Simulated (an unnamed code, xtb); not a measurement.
Final energies of BH3(HNMe2), multiplicity 1 in kcal/mol relative to the start "bond C5-H8 stretched by 1.4 A", each level at its own relaxed geometry (xtb for GFN2-xTB, else the unnamed code in def2-TZVP; the unnamed code runs restricted). An optimiser finds the nearest stationary point, so a lower structure may exist.

The structure taken as zero, at PBE0/def2-TZVP:

```xyz
14

B      1.2827     0.2324     0.7710
H      1.8309    -0.8087     1.0704
H      1.7982     0.7856    -0.1804
H      1.1186     0.9721     1.7198
C     -0.1626    -1.1386    -0.8413
N     -0.2076    -0.1813     0.2717
C     -1.0149     0.9980    -0.0670
H     -1.1691    -1.4291    -1.1537
H      0.3601    -0.6661    -1.6724
H      0.4037    -2.0138    -0.5289
H     -0.6432    -0.6428     1.0656
H     -2.0239     0.7111    -0.3746
H     -0.5171     1.5261    -0.8798
H     -1.0561     1.6555     0.7992
```
Charge 0, spin multiplicity 1.

```tsv
start	ends at PBE0 as	GFN2-xTB	PBE	PBE0
bond C5-H8 stretched by 1.4 A	same bonds (Cs)	0.0	0.0	0.0
positions of C5 and N6 exchanged	lost B–N, C–H, C–H, C–H …; formed B–C, C–C, C–H, N–H … (bonds: 1 B–C, 3 B–H, 1 C–C, 4 C–H, 1 C–N, 3 H–N) (C1)	42.9	21.5	(withheld)
```

Task: Estimate the withheld PBE0 energies.

Result: 
- positions of C5 and N6 exchanged, PBE0: 22.7
